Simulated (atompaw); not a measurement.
## Before and after: PAW (atompaw) potential for Md

```
Element                 : Md (Z = 101)
Generator               : atompaw 4.2.0.5
Type                    : PAW
Functional              : PBEsol
Relativity              : scalar-relativistic
Frozen core             : [Xe] 4f14 5d10
Valence charge          : 23
Reference configuration : 5f13 6s2 6p6 6d0 7s1.75 7p0 (charge +0.25)
Partial waves           : 6s (bound): rc 2.15 bohr; 7s (bound): rc 3.00 bohr; 6p (bound): rc 2.90 bohr; 7p (bound, empty): rc 3.00 bohr; 6d (bound, empty): rc 3.00 bohr; 6d channel at 3.7 Ry: rc 3.00 bohr; 5f (bound): rc 1.50 bohr; 5f channel at 4.65 Ry: rc 1.50 bohr
Local potential         : bessel scheme, radius 2.45 bohr
Core correction         : smooth core density matched at 2.35 bohr
Augmentation charge     : besselshape compensation charge, radius 2.95 bohr; PAW radius 3.00 bohr; waves and projectors: custom rrkj gramschmidtortho
```

Change: augmentation besselshape compensation charge, radius 2.95 bohr; PAW radius 3.00 bohr; waves and projectors: custom polynom gramschmidtortho.

Cutoffs: the cutoffs (Ry, on a coarse ladder) from which the occupation-weighted sum of valence levels, in a spherical-Bessel basis at the reference potential, stays within 10 and 1 mRy of its value at 400 Ry; they do not see the model core or the augmentation charge, which bear on the density cutoff.

Problem. What does the change do?

Solution. The potential gets harder (90 Ry and 140 Ry → 100 Ry and 160 Ry); the range in which the p phases agree widens (upper end 0.6 → at the end of the scan); neither file shows a bound ghost.

```tsv
quantity	base	changed
cutoff, loose	90 Ry	100 Ry
cutoff, tight	140 Ry	160 Ry
loose cutoff by channel (10 mRy a level)	s 10 Ry, p 8 Ry, f 55 Ry	s 10 Ry, p 8 Ry, f 50 Ry
bound ghosts	none	none
s: phases at 3.01 bohr within 0.05 rad from the reference energy up to (Ry; the scan ends near 5)	2.5	3.2
p: phases at 3.01 bohr within 0.05 rad from the reference energy up to (Ry; the scan ends near 5)	0.6	to the end of the scan
d: phases at 3.01 bohr within 0.05 rad from the reference energy up to (Ry; the scan ends near 5)	to the end of the scan	to the end of the scan
f: phases at 3.01 bohr within 0.05 rad from the reference energy up to (Ry; the scan ends near 5)	1.3	1.4
lowest overlap eigenvalue by channel	s 0.41, p 0.09, d 0.88, f 0.96	s 0.49, p 0.86, d 0.87, f 0.99
```

 The cutoffs see the waves, projectors and local potential, not the compensation charge or the core.

Timing: of two timed runs behind this, the shorter took 10 s of wall time and the longer 11 s, on one thread (processor not recorded).
